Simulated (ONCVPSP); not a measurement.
Pa (Z = 91), ONCV: configuration errors across variants

Pa (Z = 91), optimised norm-conserving Vanderbilt (ONCV), made with ONCVPSP 4.0.1 (LDA (Perdew-Zunger), scalar-relativistic). Core [Xe] 4f14 5d10, reference 5f2 6s2 6p6 6d1 7s2. Waves: 6s+7s: rc 2.80 bohr, ncon 4, nbas 7, qcut 3.9 1/bohr, 2 projectors; 6p: rc 2.25 bohr, ncon 3, nbas 6, qcut 6.4 1/bohr, 2 projectors, debl 0.5 Ha; 6d: rc 3.10 bohr, ncon 4, nbas 8, qcut 3.2 1/bohr, 2 projectors, debl 2.8 Ha; 5f: rc 1.80 bohr, ncon 4, nbas 8, qcut 9.1 1/bohr, 2 projectors, debl 2.8 Ha. Local part: polynomial inside 1.25 bohr (lpopt 5, dvloc0 1 Ha). Core correction: polynomial model core, fcfact 0.15.

In the p channel the program set the typed energies aside and used -0.828, 0.250 Ha.

All-electron excitation energies from the reference (eV): (1) 5f2 6s2 6p6 6d1 7s1 6.806; (2) 5f2 6s2 6p6 6d1 7s0 18.923; (3) 5f1 6s2 6p6 6d2 7s1 8.286.

1 further variants failed, have other tests or too few solved ones, and are left out.

A true bound ghost makes a file unfit for plane-wave use even where its test errors are small: the radial tests pick states by their node count and pass the ghost by.

Errors AE − PS in meV (a dash: test not solved or not reliable):

```tsv
change	(1)	(2)	(3)	bound ghosts	GHOST(+) flags above zero
base	-4.7	-17	-21	s	p, d
all radii but the core radius scaled by about 0.91 (s 2.54, p 2.04, d 2.82, f 1.64 bohr); local potential polynomial inside 1.14 bohr (lpopt 5, dvloc0 1 Ha)	-4.4	-15	-45	s, p	d
all radii but the core radius scaled by about 1.11 (s 3.12, p 2.50, d 3.44, f 2.00 bohr); local potential polynomial inside 1.38 bohr (lpopt 5, dvloc0 1 Ha)	-6.6	-27	-39	s	p, d
all radii but the core radius scaled by about 1.19 (s 3.34, p 2.68, d 3.70, f 2.14 bohr); local potential polynomial inside 1.50 bohr (lpopt 5, dvloc0 1 Ha)	-5.3	-20	+28	s	p, d
```

Question: Give the same row for: all radii but the core radius scaled by about 1.32 (s 3.70, p 2.96, d 4.10, f 2.38 bohr); local potential polynomial inside 1.64 bohr (lpopt 5, dvloc0 1 Ha).

Answer: -6.1, -30, +56; bound ghosts: none; GHOST(+) flags above zero: s, p, d.

Cost: 5 timed runs behind this took 4.9 to 6 s of wall time each (median 5.2 s), on one thread (processor not recorded).
